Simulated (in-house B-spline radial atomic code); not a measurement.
Response and correlation along the 40-electron series, closed shell [Kr] (4d3/2)4; the second-order energy is extrapolated in partial waves. Computed with a B-spline radial code for spherical atoms: relativistic RPA and second-order many-body perturbation theory on Dirac-Hartree-Fock.

Closed in jj coupling only.

```
  ion   Z  dipole polarisability (bohr³)  quadrupole polarisability (bohr⁵)  ratio of RPA to uncoupled dipole  second order correlation energy (Eh)  C6 of two such ions (Eh bohr⁶)
Tl41+  81                       0.036751                          0.0060439                           0.87557                               -2.6311                        0.013005
Pb42+  82                       0.034509                          0.0053816                           0.87642                               -2.6391                        0.011771
Bi43+  83                              ?                                  ?                                 ?                                     ?                               ?
Po44+  84                       0.030517                          0.0042912                           0.87813                               -2.6551                       0.0096907
At45+  85                       0.028737                          0.0038423                           0.87899                               -2.6629                       0.0088139
Rn46+  86                       0.027085                          0.0034463                           0.87985                               -2.6708                       0.0080284
Fr47+  87                       0.025549                          0.0030962                            0.8807                               -2.6786                       0.0073237
Ra48+  88                       0.024119                          0.0027861                           0.88156                               -2.6864                       0.0066902
Ac49+  89                       0.022787                          0.0025109                           0.88241                               -2.6943                       0.0061198
Th50+  90                       0.021544                          0.0022663                           0.88326                               -2.7022                       0.0056053
Pa51+  91                       0.020384                          0.0020484                           0.88411                               -2.7099                       0.0051407
 U52+  92                              ?                                  ?                                 ?                                     ?                               ?
Np53+  93                       0.018285                          0.0016804                           0.88579                               -2.7257                       0.0043396
Pu54+  94                       0.017334                          0.0015251                           0.88662                               -2.7338                       0.0039941
Am55+  95                              ?                                  ?                                 ?                                     ?                               ?
Cm56+  96                       0.015607                          0.0012608                           0.88827                               -2.7497                       0.0033949
```

(1) Fill in the row of Bi43+.

(2) Fill in the row of U52+.

(3) Fill in the row of Am55+.

(4) How fast does the dipole polarisability fall along the series?

Answers

(1) dipole polarisability (bohr³): 0.032437; quadrupole polarisability (bohr⁵): 0.0048012; ratio of RPA to uncoupled dipole: 0.87728; second order correlation energy (Eh): -2.6471; C6 of two such ions (Eh bohr⁶): 0.010672.

(2) dipole polarisability (bohr³): 0.019299; quadrupole polarisability (bohr⁵): 0.0018541; ratio of RPA to uncoupled dipole: 0.88495; second order correlation energy (Eh): -2.7179; C6 of two such ions (Eh bohr⁶): 0.0047203.

(3) dipole polarisability (bohr³): 0.016443; quadrupole polarisability (bohr⁵): 0.0013858; ratio of RPA to uncoupled dipole: 0.88745; second order correlation energy (Eh): -2.7418; C6 of two such ions (Eh bohr⁶): 0.0036803.

(4) From 0.03675 to 0.01561 bohr³; a fit of its logarithm against log Z from Z = 81 to 96 has slope -5.04.

Timing: 14 timed runs behind this took 4.2 to 10 s of wall time each (median 6.5 s), on one thread (processor not recorded).
